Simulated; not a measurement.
Mulliken charges of `[F][Zn][CH2][SeH]` from ωB97M-V/def2-TZVPP (PBE0-D4/def2-TZVP geometry).

```tsv
atom	x (Å)	y (Å)	z (Å)	charge (e)
F1	-0.898	-1.941	2.623	-0.482
Zn2	-0.296	-0.924	1.333	0.597
C3	0.397	0.198	-0.064	-0.433
Se4	-0.942	0.407	-1.467	-0.085
H5	0.647	1.174	0.351	0.173
H6	1.294	-0.260	-0.480	0.173
H7	-0.140	1.278	-2.342	0.056
```

By hand: the dipole of these point charges (1 e Å = 4.8032 D).

Σ q r = (0.492, 0.493, -0.470) e Å, of length 0.840 e Å = 4.03 D.

How does the dipole of the full density compare? (An estimate is asked.)

Computed: (0.437, 0.342, -0.251) e Å, 2.93 D; the point charges give 1.38 times that, at 11° from its direction.

Point charges leave out the atoms' own dipoles, such as those of lone pairs, and Mulliken's split depends on the basis, so the two needn't agree.

Wall-clock times of runs on this molecule (7 atoms): PBE0-D4/def2-TZVPP single point, 3.1 s; PBE0-D4/def2-TZVP vibrational analysis, 2.5 min. They ran on 4 threads (processor not recorded). The program was a development build.
